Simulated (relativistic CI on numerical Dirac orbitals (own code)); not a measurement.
## The 73-electron sequence from Ta to Ra15+

Calculated at this level of theory: Dirac-Coulomb-Breit CI, KLI orbitals optimised for each configuration, QED by a radiative potential, valence Slater integrals scaled by 0.9, P86 correlation energy added to each configuration (own radial code, finite nucleus).

Configuration list (outside the closed core [Kr] 4d10 4f14): 5s2 5p6 5d5, 5s2 5p6 5d3 6s2, 5s2 5p6 5d4 6s, 5s2 5p6 5d4 5f, 5s2 5p4 5d7, 5s 5p6 5d6. Levels of other configurations are missing.

Energies above each ion's lowest level, in eV. Levels are followed by their leading LS label, which can pass from one level to another where the coupling changes.

```csv
Ion,5s2 5p6 5d5 6S_5/2,5s2 5p6 5d5 4P_1/2,5s2 5p6 5d5 4G_7/2,5s2 5p6 5d5 4G_11/2,5s2 5p6 5d5 4G_9/2
Ta,,,,,
Re2+,0,2.2049,2.3328,2.4704,2.4989
Os3+,0,2.84,2.6767,2.8403,2.9075
Ir4+,0,3.2366,2.9435,3.1486,3.2558
Pt5+,0,3.5888,3.1829,3.4337,3.5846
Au6+,0,3.9356,3.4175,3.7142,3.9117
Hg7+,?,?,?,?,?
Tl8+,0,4.6854,3.9327,4.3151,4.6095
Pb9+,0,5.1115,4.236,4.6574,4.9998
Bi10+,0,5.582,4.5807,5.0382,5.4275
At12+,0,6.6706,5.4108,5.9335,6.4121
Rn13+,3.7178,7.2912,5.8999,6.452,6.9732
Fr14+,4.1615,7.9626,6.439,7.0186,7.581
Ra15+,4.6651,8.6845,7.0279,7.6336,8.2359
```

Task: Fill in the row of Hg7+.

Result: 5s2 5p6 5d5 6S_5/2 0, 5s2 5p6 5d5 4P_1/2 4.2967, 5s2 5p6 5d5 4G_7/2 3.6632, 5s2 5p6 5d5 4G_11/2 4.004, 5s2 5p6 5d5 4G_9/2 4.2498 (eV).

In the calculation the lowest level changes from 5s2 5p6 5d3 6s2 4F_3/2 to 5s2 5p6 5d5 6S_5/2 at Re2+.

Between Z = 85 and 88 the energy of 5s2 5p6 5d5 4P_1/2 follows a local power law Z^7.6. For orientation: electrostatic splittings inside a shell grow about linearly with the screened charge, excitations that change n as its square, and fine structure as its fourth power; written in Z itself the exponents are larger, since the screened charge grows faster in proportion.

The members near neutrality are the least accurate: they can be off by several eV, miss lower levels of configurations outside the list, or start from a wrong lowest level.

Time and hardware: 14 timed runs behind this took 0.81 to 1.6 s of wall time each (median 0.91 s), on one thread (processor not recorded).
